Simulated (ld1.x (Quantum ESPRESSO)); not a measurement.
PBE PAW dataset for Co, fully relativistic all-electron reference.

ld1.x (Quantum ESPRESSO) 7.5 input, shortened:

```
&input
   title='Co', zed=27., rel=2, dft='PBE', iswitch=3,
   config='[Ar] 3d7 4s0 4p0', rel_dist='average'
 /
 &inputp
   pseudotype=3, lpaw=.true., tm=.true., lloc=-2, rcloc=2.05,
   nlcc=.false.,
   which_augfun='PSQ', rmatch_augfun_nc=.true.
 /
6
4S  1  0   0.00   0.00  1.65  2.00  0.0
4S  1  0   0.00   2.15  1.65  2.00  0.0
4P  2  1   0.00   0.00  1.75  2.20  0.0
4P  2  1   0.00  -0.75  1.75  2.20  0.0
3D  3  2   7.00   0.00  0.95  1.30  0.0
3D  3  2   0.00  -0.35  0.95  1.30  0.0
 &test
   configts(1)='3d7 4s0 4p0'
 /
```

Open shells are filled in proportion to 2j + 1 (rel_dist='average').

All-electron outer shells of the reference configuration (PBE, scalar-relativistic, ld1.x):

| shell | level (eV) | outermost node (bohr) | outermost maximum (bohr) |
| --- | --- | --- | --- |
| 3p | -84.73 | 0.28 | 0.68 |
| 3d | -27.06 | – | 0.66 |
| 4s | -20.94 | 0.95 | 2.10 |
| 4p | -14.67 | 1.03 | 2.50 |

(1) Tests: 3d7 4s2 4p0; 3d7 4s1 4p0; 3d6 4s0 4p0; 3d8 4s0 4p0; 3d6 4s2 4p1; 3d7 4s1.5 4p0; 3d7 4s0 4p1. Which has the largest error in its energy relative to the reference configuration, and how large is it?

The ghost test of this file was not conclusive.

## Answers

(1) 3d6 4s0 4p0, with -305 meV (all-electron minus pseudo) on +35.87 eV.

Run time: the calculation behind this took 2.5 s of wall time on one thread (processor not recorded).
